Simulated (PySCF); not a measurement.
Telling isomers of C₈H₁₂ apart by NMR

PySCF 2.14.0 with density-fitted response routines calculation with GFN2-xTB structure and shieldings: GIAO PBE0/pcSseg-1; fast rotation and ring inversion assumed for equivalent nuclei, one conformer, non-relativistic Hamiltonian, no solvent model.

Scale: TMS for ¹H (σ = 31.72 ppm) and ¹³C (σ = 186.93 ppm) (reference shieldings calculated alike). Where no couplings were computed, multiplicities follow the n + 1 count of equivalent neighbours, and m marks all less simple cases (inequivalent or close neighbours, rings, F or P nearby). Shifts are as computed. Against solution values, carbons near 30 ppm lie about +3 ppm off and those near 130 ppm about +5 ppm. Of 1211 compounds with measured shifts, 218 miss one by over three times the rms of a fit or turn the order of signals round; such compounds aren't used in these exercises.

(1) Tabulate the signals of `C=C[C@H]1C[C@H]2C[C@H]2C1`, `CCC1=CCC=CC1` and their relative energies.

(2) What is the quickest way to tell C=C[C@H]1C[C@H]2C[C@H]2C1 from CCC1=CCC=CC1?

Results:

(1) 
| SMILES | carbon types | δC | δH | E rel. (kcal/mol) |
| --- | --- | --- | --- | --- |
| C=C[C@H]1C[C@H]2C[C@H]2C1 | 4×CH 4×CH2 | 152.7, 119.4, 60.1, 42.7, 25.5, 23.6 | 5.79 (m, 1H), 5.24 (m, 1H), 5.03 (m, 1H), 3.03 (m, 1H), 2.20 (m, 2H), 1.41 (m, 2H), 1.14 (m, 2H), 0.97 (m, 1H), -0.18 (m, 1H) | 14.9 |
| CCC1=CCC=CC1 | 1×C 3×CH 3×CH2 1×CH3 | 144.9, 132.0, 131.6, 125.6, 37.8, 32.2, 31.8, 16.5 | 6.05 (m, 1H), 6.02 (m, 1H), 5.78 (t, 1H), 2.90 (m, 2H), 2.76 (m, 2H), 2.06 (q, 2H), 1.06 (t, 3H) | 0.0 |

Energies are electronic energies at PBE0/pcSseg-1 on these geometries, without zero-point or thermal terms, each for the one conformer computed, which needn't be the lowest.

(2) Count the carbon signals: 6 against 8. The first has a terminal =CH2 carbon at 119.4 ppm, the second a fully substituted alkene carbon (C) at 144.9 ppm. Their most deshielded carbons lie at 152.7 and 144.9 ppm.

Cost: two timed runs behind this (PBE0/pcSseg-1 NMR shielding; inputs of 20 atoms) took 29 s of wall time each, on one thread of Arm Neoverse V1 (where recorded). Some hosts were shared with other jobs, which can slow a run.
